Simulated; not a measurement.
Isoelectronic series with 79 electrons, each ion in its NIST ground configuration. Method: non-relativistic Kohn-Sham, TPSS, spin-polarised, spherical densities, point nucleus; open shells are filled with parallel spins first (spin-orbit coupling, left out, can overturn this in heavy ions); meta-GGA in the generalised Kohn-Sham scheme; computed with a radial shooting solver on a logarithmic mesh with Libxc functionals. Total energies (hartree) and orbital eigenvalues (eV):

ion         configuration  E (hartree)      6s up    5d down      5d up    5p down
Au     [Xe] 4f14 5d10 6s1  -17868.8644    -4.2956    -7.9049    -8.1143   -54.5310
Tl2+   [Xe] 4f14 5d10 6s1  -18964.4104   -22.1468   -34.8744   -35.1503   -87.8793
Bi4+   [Xe] 4f14 5d10 6s1  -20095.7629   -45.5072   -69.7612   -70.0772  -129.3197
At6+   [Xe] 4f14 5d10 6s1  -21262.7211   -73.3525  -111.0128  -111.3612  -177.1478
Fr8+   [Xe] 4f14 5d10 6s1  -22465.1628  -105.2382  -157.9728  -158.3502  -230.6666
Ac10+  [Xe] 4f14 5d10 6s1  -23703.0038  -140.9124  -210.2819  -210.6864  -289.5059
Np14+  [Xe] 4f14 5d10 6s1  -26284.6481  -223.0272  -330.1209  -330.5766  -422.3153
Am16+  [Xe] 4f14 5d10 6s1  -27628.3647  -269.2721  -397.3886  -397.8690  -496.0267
Bk18+  [Xe] 4f14 5d10 6s1  -29007.3002  -318.8850  -469.4364  -469.9409  -574.4938

Estimate the row of Pa12+ ([Xe] 4f14 5d10 6s1).

Answer. E (hartree) -24976.1816; 6s up -180.2131; 5d down -267.7155; 5d up -268.1459; 5p down -353.4392.

Timing: 10 timed runs behind this took 0.3 to 0.32 s of wall time each (median 0.31 s), on one thread (processor not recorded).
